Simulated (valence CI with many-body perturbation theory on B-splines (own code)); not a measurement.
**Valence orbitals of Fl³¹⁺**

Calculated by valence CI with perturbative core correlation (CI+MBPT): five valence electrons over a frozen Dirac-Fock core [Xe] 4f14 5d10, a basis of 7 s, 7 p, 7 d, 7 f, 4 g, 2 h functions for each j, with the one-electron correlation potential Σ1 (screened to all orders), the two-electron term Σ2, the three-electron term Σ3, Breit, model QED; selected single and double excitations, second order for the rest, scaled by the run's own slope (own B-spline code, finite nucleus).

No measured spectrum was set against this ion. As an estimate, large intervals hold to a few tenths of a per cent, small ones and those within an open d or f shell to about a per cent. Core correlation moves these levels by up to 29000 cm⁻¹, and in measured spectra 5 to 20 % of such shifts remained as error; rates that hang on mixing are uncertain with them. Among the levels kept, up to 380 cm⁻¹ of a level comes from second order outside the variational space, and about a tenth of that is noise between levels of different J, which matters for small intervals. The start configuration was taken from a lighter ion of the sequence.

These are the spectroscopic orbitals of the CI (the correlating ones are not listed), shaped by the core and the other valence electrons. h is the expectation value of the core's Dirac-Fock operator, without the valence repulsion; Σ1 is computed up to l = 3 at one energy for each symmetry, that of its lowest orbital but kept below the first core excitation, so for empty shells it is not the orbital's own correlation shift; Breit and QED include the response of the core.

```
Orbital  h (hartree)  Σ1 (cm⁻¹)  Breit (cm⁻¹)  QED (cm⁻¹)  ⟨r⟩ (bohr)
  6s1/2      -37.419     -27922          8189        6134      0.7640
  7s1/2      -23.998      -9391          4217        3137       1.188
  8s1/2      -16.768      -4515          2317        1755       1.714
  6p1/2      -35.376     -29482         12370        1284      0.7862
  7p1/2      -22.917      -9857          6471         672       1.223
  8p1/2      -16.125      -4780          3555         385       1.761
  6p3/2      -31.421     -21930          4301        1241      0.8939
  7p3/2      -20.881      -8434          2453         709       1.346
  8p3/2      -14.917      -4251          1761         418       1.908
  6d3/2      -28.385     -17557          3568        -259      0.9387
  7d3/2      -19.168      -7336          1991        -137       1.427
  8d3/2      -13.872      -3968          1227       -82.5       2.008
  6d5/2      -27.735     -15858          2209       -42.8      0.9638
  7d5/2      -18.813      -6824          1253       -19.4       1.455
  8d5/2      -13.655      -3737           807       -10.6       2.042
  5f5/2      -38.552     -25626          1768        -999      0.5738
  6f5/2      -24.018     -12720           982        -369       1.031
  5f7/2      -38.161     -24177         -61.4        -707      0.5825
  6f7/2      -23.833     -12541           232        -252       1.040
  5g7/2      -29.864                    -1281        -480      0.6188
  5g9/2      -29.805                    -2015        -405      0.6221
```

Among the shells of the start configuration 5f3 6s2, Σ1 is largest in size for 6s1/2, where it is 0.34 % of h.

Lowest root of each symmetry, sizes in configuration state functions:

```csv
J,Parity,Roots,Reference,Variational,Second order,Change by selected CI (cm⁻¹),Change by second order (cm⁻¹)
1/2,even,3,13,29032,537153,-14679,-28
3/2,even,4,24,28895,1034652,-14956,-63
5/2,even,6,30,29145,1685736,-15326,-132
7/2,even,5,32,28743,1623072,-11887,-112
9/2,even,4,33,28604,1713636,-13420,-114
11/2,even,3,27,27573,1761954,-11315,-191
13/2,even,3,20,29271,1767061,-11628,-161
15/2,even,3,14,29820,1639157,-11940,-113
17/2,even,2,9,30407,1236967,-12679,-70
1/2,odd,3,49,24273,366431,-11471,-19
3/2,odd,5,94,27170,998070,-11375,-65
5/2,odd,6,121,24854,1043065,-12129,-59
7/2,odd,6,132,23074,1113495,-10761,-147
9/2,odd,7,128,25214,1716821,-11152,-207
11/2,odd,4,111,22945,1150082,-11264,-163
13/2,odd,3,84,23069,1045927,-11073,-151
15/2,odd,4,62,23334,959650,-10696,-96
17/2,odd,2,37,22615,672642,-9744,-51
19/2,odd,1,20,20853,494059,-9790,-29
21/2,odd,1,9,13713,416885,-9588,-23
```

The calculation behind this took 26 min (wall time) on one thread of Intel Xeon at 2.3 GHz. The host was shared with other jobs, which can slow a run.
